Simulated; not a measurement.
Species: Fm4+. Configuration: [Xe] 4f14 5d10 5f11 6s1 6p6 (not the ground configuration). Method: scalar-relativistic Kohn-Sham, r2SCAN, spin-polarised, spherical densities, finite nucleus; open shells are filled with parallel spins first (spin-orbit coupling, left out, can overturn this in heavy ions); meta-GGA in the generalised Kohn-Sham scheme; Fermi nuclear charge, rms radius 5.89 fm (estimated from 0.836 A^(1/3) + 0.57 fm); computed with a radial shooting solver on a logarithmic mesh with Libxc functionals.

Radial electron density D(r) = 4 pi r^2 rho(r):

r (bohr)   D(r) (e/bohr)   spin D(r)
0.0005021          14.73     0.00365
0.0005799          17.73     0.00438
0.0006697          21.28     0.00523
0.0007797          25.71     0.00628
0.0009004          30.62     0.00742
0.00104            36.31     0.00873
0.001201           42.85      0.0102
0.001387           50.30      0.0118
0.001615           59.16      0.0137
0.001865           68.49      0.0155
0.002154           78.65      0.0174
0.002487           89.47      0.0193
0.002872           100.7      0.0209
0.003317           111.9      0.0222
0.003862           123.3      0.0230
0.00446            133.0      0.0230
0.005151           140.8      0.0220
0.005948           146.3      0.0200
0.00687            148.8      0.0167
0.007997           148.1      0.0124
0.009236           144.4     0.00775
0.01067            138.8     0.00360
0.01232            133.1     0.00111
0.01423            129.4     0.00164
0.01656            130.2     0.00674
0.01913            137.4      0.0162
0.02209            151.1      0.0289
0.02551            169.1      0.0415
0.02946            187.1      0.0490
0.0343             199.7      0.0461
0.03961            200.8      0.0316
0.04575            190.8      0.0114
0.05283            174.6   -0.000635
0.06102            161.8      0.0134
0.07047            161.1      0.0657
0.08203            174.9       0.157
0.09474            191.8       0.259
0.1094             197.0       0.363
0.1264             181.9       0.488
0.1459             153.4       0.673
0.1699             129.8       0.934
0.1962             128.3        1.13
0.2266             141.3        1.09
0.2617             147.5       0.744
0.3022             131.9       0.287
0.3518             97.69      0.0745
0.4063             68.06       0.344
0.4692             53.89       0.973
0.5419             52.06        1.76
0.6259             51.43        2.57
0.7286             45.04        3.43
0.8415             35.37        4.07
0.9718             26.40        4.29
1.122              19.83        3.86
1.296              14.92        2.91
1.497              10.64        1.80
1.743              6.566       0.847
2.012              3.523       0.313
2.324              1.558      0.0802
2.684             0.5517     0.00983
3.1               0.1522    -0.00179
3.609            0.02885    -0.00114
4.168           0.004333   -0.000277
4.813          0.0004608  -0.0000408

D(r) has 5 maxima, at r = 0.00715, 0.0375, 0.106, 0.255, 0.573 bohr, and minima at 0.0150, 0.0661, 0.184, 0.521 bohr, inside which lie 1.81, 10.72, 30.24, 63.32 electrons.

Cost: the run behind this took 0.24 s (wall time) on one thread (processor not recorded).
